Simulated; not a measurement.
One change: `[CH3][In]([F])[TeH]` becomes `C[O][In]([CH3])[F]`.

PBE0-D4/def2-TZVP geometries, multiplicity 1. Each molecule was computed in one conformer, which needn't be the lowest.

Elements past krypton have def2 core potentials.

```json
{"property": "HOMO–LUMO gap (ωB97M-V/def2-TZVPP) / eV", "`[CH3][In]([F])[TeH]`": "9.14"}
{"property": "HOMO–LUMO gap (B3LYP/def2-TZVPP) / eV", "`[CH3][In]([F])[TeH]`": "4.90"}
{"property": "HOMO energy (PBE/def2-TZVPP) / eV", "`[CH3][In]([F])[TeH]`": "-5.82"}
{"property": "size of the dipole moment (PBE/def2-TZVPP) / D", "`[CH3][In]([F])[TeH]`": "2.97"}
{"property": "size of the dipole moment (ωB97M-V/def2-TZVPP) / D", "`[CH3][In]([F])[TeH]`": "3.07"}
{"property": "HOMO–LUMO gap (PBE/def2-TZVPP) / eV", "`[CH3][In]([F])[TeH]`": "3.58"}
```

Q: Give the same properties after the change, and the shifts. (Estimate.)

A: The calculation gave: 
```
                                          property  `C[O][In]([CH3])[F]`  shift
           HOMO–LUMO gap (ωB97M-V/def2-TZVPP) / eV                 10.39   1.25
             HOMO–LUMO gap (B3LYP/def2-TZVPP) / eV                  5.75   0.85
                 HOMO energy (PBE/def2-TZVPP) / eV                 -6.04  -0.22
    size of the dipole moment (PBE/def2-TZVPP) / D                  2.82  -0.15
size of the dipole moment (ωB97M-V/def2-TZVPP) / D                  2.93  -0.14
               HOMO–LUMO gap (PBE/def2-TZVPP) / eV                  3.93   0.35
```

With PBE0 the HOMO falls by 0.69 eV and the LUMO rises by 0.22 eV, so the gap widens by about 0.91 eV. PBE moves the HOMO by -0.22 eV and ωB97M-V by -1.05 eV. Dipoles are sizes alone; their direction can turn.

B3LYP here is the variant with VWN-RPA as its local correlation; programs differ in this.

Spin–orbit coupling is left out; it splits and shifts lone-pair levels of the heavy atoms by tenths of an eV.

Positive LUMOs are unbound, so they and the gaps depend on the basis.

Wall times of runs on species here (8 to 11 atoms): PBE0-D4/def2-TZVPP single point (2 runs), 3.1 s each; B97M-V/def2-TZVPP single point (2 runs), 10 to 11 s each; wB97M-V/def2-TZVPP single point (2 runs), 11 to 12 s each; PBE0-D4/def2-TZVP relaxation (2 runs), 29 to 54 s each; PBE0-D4/def2-TZVP vibrational analysis (2 runs), 1.9 to 2.9 min each. They ran on 4 threads of Arm Neoverse V2 (where recorded). Some hosts were shared with other jobs. The program was a development build.
